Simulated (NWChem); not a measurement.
System: C$_{2}$H$_{9}$BS; SMILES of its parts B.CSC

NWChem input:

```
start job
memory heap 200 mb stack 900 mb global 1100 mb
geometry units angstroms
  B     -0.002551     1.794145     0.287625
  H     -1.024314     2.284552    -0.166055
  H     -0.002506     1.619088     1.498045
  H      1.018071     2.287218    -0.165739
  C     -1.383066    -0.810975     0.310506
  S     -0.000098     0.014154    -0.492455
  C      1.385009    -0.807219     0.310672
  H     -1.313510    -0.677035     1.399298
  H     -1.398216    -1.875369     0.038738
  H     -2.294608    -0.321880    -0.057443
  H      1.315035    -0.673347     1.399448
  H      2.295277    -0.315753    -0.057281
  H      1.402992    -1.871602     0.039023
end
basis spherical
  * library 6-31g*
end
dft
  xc pbe0
  iterations 150
end
driver
  maxiter 120
end
task dft optimize
task dft freq
```

NWChem printed, in part:

```
             Northwest Computational Chemistry Package (NWChem) 7.3.0
             --------------------------------------------------------

 CS  symmetry detected

                             Geometry "geometry" -> ""
                             -------------------------

 Output coordinates in angstroms (scale by  1.889725989 to convert to a.u.)

  No.       Tag          Charge          X              Y              Z
 ---- ---------------- ---------- -------------- -------------- --------------
    1 B                    5.0000     0.28752238     1.79109601     0.00000000
    2 H                    1.0000    -0.15804412     2.29005618    -1.02119338
    3 H                    1.0000     1.49497500     1.59662315     0.00000000
    4 H                    1.0000    -0.15804412     2.29005618     1.02119338
    5 C                    6.0000     0.26867706    -0.81218144    -1.38403878
    6 S                   16.0000    -0.52104251     0.02386043     0.00000000
    7 C                    6.0000     0.26867706    -0.81218144     1.38403878
    8 H                    1.0000     1.35947109    -0.69577769    -1.31427379
    9 H                    1.0000    -0.02008978    -1.87207017    -1.40060527
   10 H                    1.0000    -0.09135291    -0.31605471    -2.29494455
   11 H                    1.0000     1.35947109    -0.69577769     1.31427379
   12 H                    1.0000    -0.09135291    -0.31605471     2.29494455
   13 H                    1.0000    -0.02008978    -1.87207017     1.40060527

 Effective nuclear repulsion energy (a.u.)     174.0772204769

      Symmetry information
      --------------------

 Group name             Cs
 Group number              2
 Group order               2
 No. of unique centers     8

                                Z-matrix (autoz)
                                --------

 Units are Angstrom for bonds and degrees for angles

[...]

      ----------------------
      Optimization converged
      ----------------------

  Step       Energy      Delta E   Gmax     Grms     Xrms     Xmax
  ---- ---------------- -------- -------- -------- -------- --------
@    5    -504.34951869 -1.6D-07  0.00006  0.00001  0.00042  0.00078
                                     ok       ok       ok       ok

                                Z-matrix (autoz)
                                --------

 Units are Angstrom for bonds and degrees for angles

[...]

 Rotational Constants
 --------------------
 A=   0.202059 cm-1  (  0.290712 K)
 B=   0.187175 cm-1  (  0.269298 K)
 C=   0.121813 cm-1  (  0.175257 K)

 Temperature                      =   298.15K
 frequency scaling parameter      =   1.0000

 Zero-Point correction to Energy  =   68.223 kcal/mol  (  0.108720 au)
 Thermal correction to Energy     =   72.536 kcal/mol  (  0.115594 au)
 Thermal correction to Enthalpy   =   73.129 kcal/mol  (  0.116538 au)

 Total Entropy                    =   78.582 cal/mol-K
   - Translational                =   38.885 cal/mol-K (mol. weight =  76.0518)
   - Rotational                   =   25.352 cal/mol-K (symmetry #  =        1)
   - Vibrational                  =   14.346 cal/mol-K

 Cv (constant volume heat capacity) =   23.541 cal/mol-K
   - Translational                  =    2.979 cal/mol-K
   - Rotational                     =    2.979 cal/mol-K
   - Vibrational                    =   17.582 cal/mol-K

[normal modes left out]

 ----------------------------------------------------------------------------
 Normal Eigenvalue ||           Projected Infra Red Intensities
  Mode   [cm**-1]  || [atomic units] [(debye/angs)**2] [(KM/mol)] [arbitrary]
 ------ ---------- || -------------- ----------------- ---------- -----------
    1       -0.000 ||    0.001444           0.033         1.408       0.906
    2        0.000 ||    0.007297           0.168         7.113       4.579
    3        0.000 ||    0.002064           0.048         2.012       1.295
    4        0.000 ||    0.001606           0.037         1.566       1.008
    5        0.000 ||    0.004457           0.103         4.345       2.797
    6        0.000 ||    0.001198           0.028         1.168       0.752
    7      170.939 ||    0.000245           0.006         0.239       0.154
    8      190.128 ||    0.004589           0.106         4.473       2.880
    9      201.109 ||    0.000973           0.022         0.948       0.610
   10      217.002 ||    0.003940           0.091         3.841       2.473
   11      227.854 ||    0.004845           0.112         4.723       3.040
   12      279.127 ||    0.000530           0.012         0.517       0.333
   13      500.478 ||    0.001234           0.028         1.203       0.774
   14      721.586 ||    0.001169           0.027         1.139       0.733
   15      764.534 ||    0.000536           0.012         0.523       0.336
   16      807.613 ||    0.000272           0.006         0.265       0.171
   17      828.138 ||    0.004250           0.098         4.144       2.667
   18      948.436 ||    0.001045           0.024         1.019       0.656
   19     1008.577 ||    0.000003           0.000         0.003       0.002
   20     1034.176 ||    0.020285           0.468        19.775      12.730
   21     1079.091 ||    0.023146           0.534        22.564      14.525
   22     1116.997 ||    0.113171           2.611       110.324      71.021
   23     1165.009 ||    0.002963           0.068         2.889       1.860
   24     1167.684 ||    0.008408           0.194         8.196       5.276
   25     1374.566 ||    0.000641           0.015         0.625       0.402
   26     1399.926 ||    0.001538           0.035         1.500       0.965
   27     1481.742 ||    0.013878           0.320        13.529       8.709
   28     1488.143 ||    0.001960           0.045         1.911       1.230
   29     1493.813 ||    0.009603           0.222         9.361       6.026
   30     1501.084 ||    0.022631           0.522        22.062      14.202
   31     2475.634 ||    0.061658           1.422        60.107      38.694
   32     2557.132 ||    0.150313           3.468       146.532      94.330
   33     2568.514 ||    0.124626           2.875       121.492      78.210
   34     3089.722 ||    0.012121           0.280        11.816       7.607
   35     3091.185 ||    0.005819           0.134         5.673       3.652
   36     3192.114 ||    0.004436           0.102         4.325       2.784
   37     3194.563 ||    0.000140           0.003         0.137       0.088
   38     3204.027 ||    0.002315           0.053         2.257       1.453
   39     3204.494 ||    0.000108           0.002         0.105       0.068
 ----------------------------------------------------------------------------
```

Level: PBE0/6-31G* (spherical d).
